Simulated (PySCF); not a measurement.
Several compounds and their computed core spectra got separated.

Method: PySCF 2.14.0, delta-SCF UKS SCAN, pcX-2 on the ionised atom, pcseg-1 elsewhere, spin-free X2C. Geometries: PBE0-D3(BJ)/def2-SVP; isolated species, one conformer each.

Line lists (1s up to Mg, 2p3/2 beyond; areas count atoms within a level, one atom standing for each set equivalent by bonding):
1. C 1s: 290.33 (area 1), 290.49 (area 1), 290.52 (area 1), 291.08 (area 1), 291.29 (area 1) eV; N 1s: 404.63 eV
2. C 1s: 290.11 (area 3), 293.63 (area 1) eV; F 1s: 692.67 eV; Si 2p3/2: 106.32 eV; Cl 2p3/2: 205.88 eV
3. C 1s: 289.94 (area 1), 290.19 (area 1), 290.32 (area 1), 290.57 (area 1), 290.69 (area 1), 293.60 (area 1) eV; N 1s: 405.16 eV; O 1s: 537.01 eV; Si 2p3/2: 106.60 eV
4. C 1s: 290.18 eV

Structures:
A. `CCCCNC`
B. `C1/C=C\C=C/C=C\C=1`
C. `C=C[Si@@H](NC=O)C(C)C`
D. `C[Si](C)(C)[C@H](F)Cl`

Task: Which list belongs to which compound?

Result: 
- 1 = A: no other candidate has this set of levels. C 1s: 290.33 chain CH2 carbon, 290.49 chain CH2 carbon, 290.52 methyl carbon, 291.08 sp3 carbon bound to nitrogen, 291.29 N-methyl carbon; N 1s: 404.63 secondary amine nitrogen.
- 2 = D: no other candidate has this set of levels. C 1s: 290.11 Si-methyl carbon (×3), 293.63 sp3 C–F carbon; F 1s: 692.67 alkyl fluorine; Si 2p3/2: 106.32 four-coordinate silicon; Cl 2p3/2: 205.88 chlorine on a fluorinated carbon.
- 3 = C: no other candidate has this set of levels. C 1s: 289.94 alkene CH carbon, 290.19 sp3 carbon bound to silicon, 290.32 terminal =CH2 carbon, 290.57 methyl carbon, 290.69 methyl carbon, 293.60 amide carbonyl carbon; N 1s: 405.16 amide nitrogen; O 1s: 537.01 amide oxygen; Si 2p3/2: 106.60 SiH silicon.
- 4 = B: no other candidate has this set of levels. C 1s: 290.18 alkene CH carbon (×8).

Spin–orbit and ligand-field terms were added within each 2p shell after the spin-free SCF. 1 of these hole states is spin-contaminated (⟨S²⟩ 0.91, against 0.75; counted from 0.85) and less certain.

Run times: 4 timed runs behind this (inputs of 16 to 22 atoms) needed 7.5 s to 2.5 min of wall time each, on one thread of AMD EPYC 9R45 or Arm Neoverse V1 (where recorded). Some hosts were shared with other jobs, which can slow a run.
